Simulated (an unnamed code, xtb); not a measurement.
One start relaxed at several levels (xtb for GFN2-xTB, else the unnamed code in def2-TZVP; the unnamed code runs restricted): [F5OSi2]+ (intended: bonds 5 F–Si, 2 O–Si), all coordinates scaled by 0.88.

```xyz
8

F      1.0375     1.4396    -1.8117
Si    -0.0691     0.9535    -1.1912
F     -1.2362     1.3881    -1.7268
O      0.0126     0.1035    -0.1472
Si     0.0564    -0.8220     1.0273
F     -0.4837    -0.0765     2.0382
F      1.3847    -1.1000     1.1823
F     -0.7024    -1.8863     0.6290
```
Charge +1, spin multiplicity 1.

Bonds are judged by distance (1.2 times the sum of covalent radii, 1.32 for bridging hydrogen, 1.5 where pieces are held stiffly; atoms across a flat four-ring of two O, N, S or halogen bridges, and doubly bridged s-block atoms, are not joined).

```tsv
level	first stationary point	lowering from it (kcal/mol)	final structure	point group	F–Si bonds (Å)	O–Si bonds (Å)	lowest mode (cm⁻¹)	rough cost (core-s, shared machine)
GFN2-xTB	very flat minimum (lowest mode 2i cm⁻¹; its symmetry is not resolved)	0.0	same bonds	C1	1.542 to 1.553	1.532 to 1.701	2i	-
PBE	very flat minimum (lowest mode 6i cm⁻¹; its symmetry is not resolved)	0.0	same bonds	C1	1.545 to 1.564	1.541 to 1.704	6i	300
PBE0	very flat minimum (lowest mode 5i cm⁻¹; its symmetry is not resolved)	0.0	same bonds	C1	[?]	[?]	5i	800
```

Estimate the withheld PBE0 entries.


- PBE0, F–Si bonds (Å): 1.526 to 1.546
- PBE0, O–Si bonds (Å): 1.527 to 1.683
